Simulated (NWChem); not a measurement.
# GaNH6O2; SMILES of its parts N.[GaH]([OH])[OH]

```xyz
10

Ga     0.1985    -0.1128    -0.3610
H      0.2703    -0.1945    -1.9278
O      1.1615     1.1427     0.5411
H      1.8190     0.7674     1.1332
O     -0.1193    -1.5980     0.6424
H      0.0488    -2.4289     0.1901
N     -1.5841     0.8522     0.1863
H     -2.0749     0.1966     0.7958
H     -2.2268     1.2010    -0.5224
H     -1.2387     1.6305     0.7517
```
Atoms are numbered in this order, from 1.

All runs: NWChem. The geometry was optimised at PBE0/def2-SVP. Level M06-2X/def2-SVP: energy and gradient on several grids; changes count from the extra-fine grid, which is no exact limit either.

Which is the coarsest grid (fine; xcoarse; medium; xfine; coarse) from which on the energy stays within 100 μHa and each gradient component within 200 μHa/bohr of xfine?

fine.
```
grid     size of the energy change (μHa)  largest change of a gradient component (μHa/bohr)  time, medium = 1 (rough)
-------  -------------------------------  -------------------------------------------------  ------------------------
xcoarse                            10000                                               4000                   about 1
coarse                               600                                                900                   about 1
medium                                10                                                500                   about 1
fine                                < 10                                                 50                   about 1
xfine                               < 10                                               < 30                         2
```
